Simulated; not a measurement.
PBE against B3LYP (VWN5) for AlI2, multiplicity 2. Each level is taken at its own relaxed geometries (where no basis is named, def2-TZVP with def2 ECPs; DFT functionals carry a dispersion term only where D3 is named).

The structure compared is the lowest at B3LYP (VWN5) among those that both levels reach and that pass the checks made (modes over 15 cm⁻¹, clear bonding, no singlet with degenerate open orbitals and, where defined, T1 under 0.022 for singlets or 0.03 for open shells and <S²> within 0.1 of the pure value). Its geometry at B3LYP (VWN5):

```xyz
3

Al     0.7144     0.2909     0.2862
I     -0.5141     1.5750    -1.5001
I     -0.2003    -1.8658     1.2139
```
Charge 0, spin multiplicity 2.

| quantity | PBE | B3LYP (VWN5) | PBE − B3LYP (VWN5) |
|---|---|---|---|
| mean I–Al bond (Å) | 2.517 | 2.520 | -0.003 |
| highest mode (cm⁻¹) | 378 | 374 | +3 |
| harmonic zero-point energy (kcal/mol) | 1.01 | 1.00 | 0.00 |

The ab initio and DFT runs are unrestricted. Only some starts were tried; other isomers or loose complexes may lie lower. Modes are matched by rank, not by symmetry. 

B3LYP (VWN5) is itself an approximate functional, so these are differences between two approximations. Differences are taken before rounding.
Like structures have the same bonds, angles within 12° and torsions within 30°; open shells and d-metal species must also agree within 0.045 Å and 12 % in the top mode, and such a diatomic may not be both longer by over 0.015 Å and stiffer by over 3 % at one level, to screen out the grossest mismatches of electronic state.
Spin–orbit coupling is left out, which matters for heavy atoms.
Bonds are judged by distance (1.2 times the sum of covalent radii, 1.32 for bridging hydrogen, 1.5 where pieces are held stiffly; atoms across a flat four-ring of two O, N, S or halogen bridges, and doubly bridged s-block atoms, are not joined).
